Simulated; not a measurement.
One change: `BN[SiH2]O` becomes `BNCO`.

PBE0-D4/def2-TZVP geometries, multiplicity 1. Each molecule was computed in one conformer, which needn't be the lowest.

```tsv
property	`BN[SiH2]O`
LUMO energy (B3LYP/def2-TZVPP) / eV	-0.50
size of the dipole moment (ωB97M-V/def2-TZVPP) / D	0.86
HOMO–LUMO gap (PBE/def2-TZVPP) / eV	6.17
LUMO energy (PBE/def2-TZVPP) / eV	-1.25
ideal-gas entropy at 298 K and 1 bar (rigid rotor, harmonic PBE0-D4/def2-TZVP) / J/(mol·K)	318
zero-point energy (PBE0-D4/def2-TZVP) / kJ/mol	184.9
```

Problem. What does the change do to each property? (Estimate.)

Solution. The calculation gave: 
| property | `BNCO` | shift |
| --- | --- | --- |
| LUMO energy (B3LYP/def2-TZVPP) / eV | -0.31 | 0.19 |
| size of the dipole moment (ωB97M-V/def2-TZVPP) / D | 0.25 | -0.61 |
| HOMO–LUMO gap (PBE/def2-TZVPP) / eV | 5.68 | -0.49 |
| LUMO energy (PBE/def2-TZVPP) / eV | -1.02 | 0.23 |
| ideal-gas entropy at 298 K and 1 bar (rigid rotor, harmonic PBE0-D4/def2-TZVP) / J/(mol·K) | 292 | -26 |
| zero-point energy (PBE0-D4/def2-TZVP) / kJ/mol | 216.5 | 31.6 |

With PBE0 the HOMO rises by 0.60 eV and the LUMO rises by 0.20 eV, so the gap narrows by about 0.40 eV. PBE moves the HOMO by 0.72 eV and ωB97M-V by 0.53 eV. Dipoles are sizes alone; their direction can turn.

B3LYP here is the variant with VWN-RPA as its local correlation; programs differ in this.

Positive LUMOs are unbound, so they and the gaps depend on the basis.

Wall times of runs on species here (10 atoms): PBE0-D4/def2-TZVPP single point (2 runs), 2.7 to 2.9 s each; B97M-V/def2-TZVPP single point (2 runs), 9.5 to 10 s each; wB97M-V/def2-TZVPP single point (2 runs), 11 s each; PBE0-D4/def2-TZVP relaxation (2 runs), 25 to 27 s each; PBE0-D4/def2-TZVP vibrational analysis (2 runs), 1.7 to 1.9 min each. They ran on 2 threads of Arm Neoverse V1 or Arm Neoverse V2. The hosts were shared with other jobs. The program was a development build.
